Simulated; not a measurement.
Neutral erbium, configuration [Kr] 4d10 4f12.5 5s2 5p5.5 6s2 (fractional occupations, a model configuration).

All-electron calculation, Dirac Kohn-Sham, SOGGA, spin-unpolarised, spherical densities, point nucleus; open shells fill j = l - 1/2 first. Program: a radial shooting solver on a logarithmic mesh with Libxc functionals.

Energy parts (eV):
part                      energy
total                 -356322.56
kinetic                393350.30
electron-nucleus      -881978.01
Hartree                139777.17
exchange-correlation    -7472.03

Orbitals (lengths in bohr, moments of r in powers of bohr; <r^-3> diverges for s and p1/2):
orbital  occ.  eigenvalue (eV)  <r^-3>      <r>       <r^4>      <r^2>  small-component weight
1s1/2       2        -57284.94       -  0.02037   8.649e-07  0.0005681                6.48e-02
2s1/2       2        -9616.979       -  0.08591   0.0001339   0.008778                1.45e-02
2p1/2       2        -9160.223       -  0.07148  0.00008193   0.006331                1.45e-02
2p3/2       4        -8243.797   12190  0.07876   0.0001118   0.007550                1.33e-02
3s1/2       2        -2152.873       -   0.2250    0.005082    0.05797                4.66e-03
3p1/2       2        -1952.482       -   0.2147    0.004561    0.05364                4.60e-03
3p3/2       4        -1760.013    2657   0.2284    0.005750    0.06049                4.26e-03
3d3/2       4        -1417.240   452.4   0.2013    0.004042    0.04764                4.15e-03
3d5/2       6        -1375.162   395.5   0.2055    0.004341    0.04954                4.05e-03
4s1/2       2        -423.0424       -   0.5084      0.1244     0.2921                1.50e-03
4p1/2       2        -343.0156       -   0.5175      0.1398     0.3052                1.41e-03
4p3/2       4        -299.7137   597.7   0.5492      0.1771     0.3435                1.29e-03
4d3/2       4        -168.0492   87.01   0.5783      0.2479     0.3888                1.11e-03
4d5/2       6        -160.1933   74.69   0.5896      0.2680     0.4040                1.07e-03
5s1/2       2         -51.4391       -    1.258       4.795      1.785                2.99e-04
5p1/2       2         -29.9942       -    1.424       8.550      2.315                2.32e-04
5p3/2     3.5         -24.6908   71.39    1.539       11.83      2.707                1.99e-04
6s1/2       2          -3.8060       -    4.005       540.3      18.30                2.74e-05
4f5/2       6          -2.5722   10.61   0.8436       4.811      1.019                6.24e-04
4f7/2     6.5          -1.5189   10.05   0.8742       7.049      1.127                6.04e-04

The highest occupied level is 4f7/2 at -1.519 eV. The density falls to 0.001 e/bohr^3 at r = 5.12 bohr. Summed over all electrons, <r^2> = 75.28 bohr^2, which gives a Langevin (diamagnetic) susceptibility term of -59.6 x 10^-6 cm^3/mol.

Empty levels of this run are not shown, since the potential may be unsettled where no density lies.

Timing: the run behind this took 0.39 s on one thread (processor not recorded).
